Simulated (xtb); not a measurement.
C$_{4}$H$_{11}$As, charge +1, doublet, at the geometry of the source list (a state made from the parent by changing its charge; the spin is typed, not shown lowest); GFN1-xTB run with xtb.

Here is a job for xtb.
```
$ xtb mol.xyz --gfn 1 --chrg 1 --uhf 1 --json

# file mol.xyz
16

C     -0.08740000     1.16880000     0.76160000
C      0.00820000    -0.09490000    -0.08360000
C     -0.10500000    -1.32450000     0.81330000
C     -1.10940000    -0.10710000    -1.12230000
As     1.77300000    -0.19690000    -1.06620000
H     -1.03760000     1.20090000     1.29690000
H     -0.02260000     2.05890000     0.13380000
H      0.71770000     1.20280000     1.49660000
H     -0.02570000    -2.24060000     0.22260000
H     -1.05540000    -1.33510000     1.34390000
H      0.69840000    -1.32720000     1.55240000
H     -1.06060000    -1.01630000    -1.72710000
H     -1.01950000     0.75420000    -1.78950000
H     -2.08880000    -0.06700000    -0.64170000
H      1.81890000     1.27520000    -1.36110000
H      2.59580000     0.04890000     0.17040000
```

Write the output that xtb gives for this input, abridged.


```
   ID    Z sym.   atoms
    1    6 C      1-4
    2   33 As     5
    3    1 H      6-16

           -------------------------------------------------
          |                Calculation Setup                |
           -------------------------------------------------

           -------------------------------------------------
          |                 G F N 1 - x T B                 |
           -------------------------------------------------

          ...................................................
          :                      SETUP                      :
          :.................................................:
          :  # basis functions                  48          :
          :  # atomic orbitals                  47          :
          :  # shells                           33          :
          :  # electrons                        31          :
          :  # halogen bonds                     0          :
          :  max. iterations                   250          :
          :  Hamiltonian                  GFN1-xTB          :
          :  restarted?                      false          :
          :  GBSA solvation                  false          :
          :  PC potential                    false          :
          :  electronic temp.          300.0000000     K    :
          :  accuracy                    1.0000000          :
          :  -> integral cutoff          0.2500000E+02      :
          :  -> integral neglect         0.1000000E-07      :
          :  -> SCF convergence          0.1000000E-05 Eh   :
          :  -> wf. convergence          0.2000000E-04 e    :
          :  Broyden damping             0.4000000          :
          :  net charge                          1          :
          :  unpaired electrons                  1          :
          ...................................................

 iter      E             dE          RMSdq      gap      omega  full diag
   1    -16.3774389 -0.163774E+02  0.682E+00    5.35       0.0  T
   2    -16.4068092 -0.293704E-01  0.413E+00    5.19       1.0  T
   3    -16.0710158  0.335793E+00  0.276E+00    5.71       1.0  T
   4    -16.3782628 -0.307247E+00  0.105E+00    5.11       1.0  T
   5    -16.4239289 -0.456661E-01  0.200E-01    5.35       1.0  T
   6    -16.4243450 -0.416133E-03  0.596E-02    5.34       1.0  T
   7    -16.4244270 -0.819510E-04  0.109E-02    5.34       2.3  T
   8    -16.4244286 -0.157241E-05  0.538E-03    5.33       4.6  T
   9    -16.4244288 -0.262806E-06  0.611E-04    5.33      40.9  T
  10    -16.4244288 -0.287778E-08  0.172E-04    5.33     145.0  T
  11    -16.4244288 -0.956728E-09  0.129E-05    5.34    1939.4  T

   *** convergence criteria satisfied after 11 iterations ***

         :::::::::::::::::::::::::::::::::::::::::::::::::::::
         ::                     SUMMARY                     ::
         :::::::::::::::::::::::::::::::::::::::::::::::::::::
         :: total energy             -16.231187100996 Eh    ::
         :: gradient norm              0.077638337405 Eh/a0 ::
         :: HOMO-LUMO gap              5.335019535235 eV    ::
         ::.................................................::
         :: SCC energy               -16.424428834350 Eh    ::
         :: -> electrostatic           0.110639432245 Eh    ::
         :: repulsion energy           0.199866927525 Eh    ::
         :: dispersion energy         -0.006625194170 Eh    ::
         :: halogen bond corr.         0.000000000000 Eh    ::
         :: add. restraining           0.000000000000 Eh    ::
         :: total charge               1.000000000000 e     ::
         :::::::::::::::::::::::::::::::::::::::::::::::::::::

           -------------------------------------------------
          |                Property Printout                |
           -------------------------------------------------

    * Orbital Energies and Occupations

         #    Occupation            Energy/Eh            Energy/eV
      -------------------------------------------------------------
         1        2.0000           -0.9746457             -26.5215
       ...           ...                  ...                  ...
         4        2.0000           -0.8279768             -22.5304
         5        2.0000           -0.7818738             -21.2759
         6        2.0000           -0.7493266             -20.3902
         7        2.0000           -0.7419236             -20.1888
         8        2.0000           -0.7394754             -20.1221
         9        2.0000           -0.7129444             -19.4002
        10        2.0000           -0.7092445             -19.2995
        11        2.0000           -0.6969765             -18.9657
        12        2.0000           -0.6893605             -18.7585
        13        2.0000           -0.6811040             -18.5338
        14        2.0000           -0.6740006             -18.3405
        15        2.0000           -0.6732402             -18.3198
        16        1.0000           -0.6451997             -17.5568 (HOMO)
        17                         -0.4491413             -12.2218 (LUMO)
        18                         -0.4392830             -11.9535
        19                         -0.3425026              -9.3200
        20                         -0.3169256              -8.6240
        21                         -0.3115550              -8.4778
        22                         -0.3085627              -8.3964
        23                         -0.2863883              -7.7930
        24                         -0.2857138              -7.7747
        25                         -0.2631631              -7.1610
        26                         -0.2610670              -7.1040
        27                         -0.2540869              -6.9141
       ...                                ...                  ...
        47                          0.6506484              17.7050
      -------------------------------------------------------------
                  HL-Gap            0.1960584 Eh            5.3350 eV
             Fermi-level           -0.6031070 Eh          -16.4114 eV

  Mulliken/CM5 charges         n(s)   n(p)   n(d)
     1C    -0.08787 -0.23467   1.039  3.049  0.000
     2C     0.08524  0.06023   1.145  2.770  0.000
     3C    -0.09167 -0.23763   1.036  3.056  0.000
     4C    -0.09175 -0.23701   1.036  3.056  0.000
     5As    0.19243  0.05168   1.845  2.893  0.070
     6H     0.11877  0.17153   0.881  0.000  0.000
     7H     0.07340  0.12646   0.927  0.000  0.000
     8H     0.07285  0.12600   0.927  0.000  0.000
     9H     0.07885  0.13201   0.921  0.000  0.000
    10H     0.10737  0.16036   0.893  0.000  0.000
    11H     0.07154  0.12479   0.928  0.000  0.000
    12H     0.07818  0.13132   0.922  0.000  0.000
    13H     0.07304  0.12609   0.927  0.000  0.000
    14H     0.10583  0.15844   0.894  0.000  0.000
    15H     0.10737  0.17095   0.893  0.000  0.000
    16H     0.10643  0.16944   0.894  0.000  0.000

Wiberg/Mayer (AO) data.
largest (>0.10) Wiberg bond orders for each atom

 ---------------------------------------------------------------------------
     #   Z sym  total        # sym  WBO       # sym  WBO       # sym  WBO
 ---------------------------------------------------------------------------
     1   6 C    3.982 --     2 C    1.028     7 H    0.972     8 H    0.971
                             6 H    0.905
     2   6 C    3.851 --     4 C    1.034     3 C    1.031     1 C    1.028
                             5 As   0.670
     3   6 C    3.986 --     2 C    1.031    11 H    0.971     9 H    0.968
                            10 H    0.918
     4   6 C    3.987 --     2 C    1.034    13 H    0.970    12 H    0.969
                            14 H    0.919
     5  33 As   2.865 --    16 H    0.962    15 H    0.962     2 C    0.670
     6   1 H    0.986 --     1 C    0.905
     7   1 H    0.996 --     1 C    0.972
     8   1 H    0.996 --     1 C    0.971
     9   1 H    0.994 --     3 C    0.968
    10   1 H    0.989 --     3 C    0.918
    11   1 H    0.995 --     3 C    0.971
    12   1 H    0.995 --     4 C    0.969
    13   1 H    0.995 --     4 C    0.970
    14   1 H    0.989 --     4 C    0.919
    15   1 H    0.989 --     5 As   0.962
    16   1 H    0.989 --     5 As   0.962
 ---------------------------------------------------------------------------

Topologies differ in total number of bonds
Writing topology from bond orders to xtbtopo.mol

 dipole moment from electron density (au)
     X       Y       Z
   0.6502   0.1726  -0.2029  total (Debye):    1.786

           -------------------------------------------------
          | TOTAL ENERGY              -16.231187100996 Eh   |
          | GRADIENT NORM               0.077638337405 Eh/α |
          | HOMO-LUMO GAP               5.335019535235 eV   |
           -------------------------------------------------

normal termination of xtb
```
